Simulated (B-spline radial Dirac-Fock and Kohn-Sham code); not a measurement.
## Es: non-radiative channels of the 3p3/2 vacancy

System: the free einsteinium atom, configuration [Rn] 5f11 7s1 7p1 (an excited configuration).

Input of the calculation (task.json; shells as n, l, electrons):

```json
{"items": [{
  "Z": 99,
  "q": 0,
  "cfg": [[1, 0, 2], [2, 0, 2], [2, 1, 6], [3, 0, 2], [3, 1, 6], [3, 2, 10], [4, 0, 2], [4, 1, 6], [4, 2, 10], [4, 3, 14], [5, 0, 2], [5, 1, 6], [5, 2, 10], [5, 3, 11], [6, 0, 2], [6, 1, 6], [7, 0, 1], [7, 1, 1]],
  "A": 252,
  "rrms": 5.8505,
  "do": ["binding", "quiet", "decay"],
  "holes": ["K", "L1", "L2", "L3", "M1", "M2", "M3", "M4", "M5", "N1", "N2", "N3", "N4", "N5", "N6", "N7"]
}]}
```

Run with: `python xray_run.py task.json out`

The computed values come from an atomic code on a B-spline grid: a relativistic independent-particle model: LDA orbitals of the hole state, radiative multipoles to third order, Auger rates from the Coulomb interaction with a continuum orbital, Dirac-Fock energies. Kinetic energies are configuration averages from the vacuum level; the two-hole energies are estimated from single-hole states.

| transition | kinetic energy (eV) | width (meV) | share (%) |
| --- | --- | --- | --- |
| M3-M5N6 | – | 2920 | 24.9 |
| M3-M5N7 | – | 3550 | 30.3 |
| M3-M4O3 | 355.2 | 148 | 1.3 |
| M3-M5O1 | 430.1 | 341 | 2.9 |
| M3-M5O2 | 512.0 | 375 | 3.2 |
| M3-M5O3 | 603.7 | 345 | 2.9 |
| M3-M5O4 | 725.8 | 118 | 1.0 |
| M3-M5O5 | 740.1 | 178 | 1.5 |
| M3-M5O6 | 873.9 | 159 | 1.4 |
| M3-M5O7 | 876.1 | 178 | 1.5 |
| M3-N3N3 | 2549.0 | 142 | 1.2 |
| M3-N3N4 | 2855.7 | 217 | 1.8 |
| M3-N3N5 | 2922.4 | 277 | 2.4 |
| M3-N3N6 | – | 217 | 1.8 |
| M3-N3N7 | – | 247 | 2.1 |
| M3-N6N7 | – | 264 | 2.2 |

A dash stands for an energy that rests on an unreliable hole state.

Coster-Kronig rates are the weakest part of this model and often come out 1.5 to 2.5 times too large. The listed channels hold 82 % of the non-radiative rate. Summed by principal shells, of 11.7 eV in all: MMN 56.3 %, MNN 18.4 %, MMO 17.4 %, MNO 5.1 %, MMP 1.8 %, MNP 0.4 %.
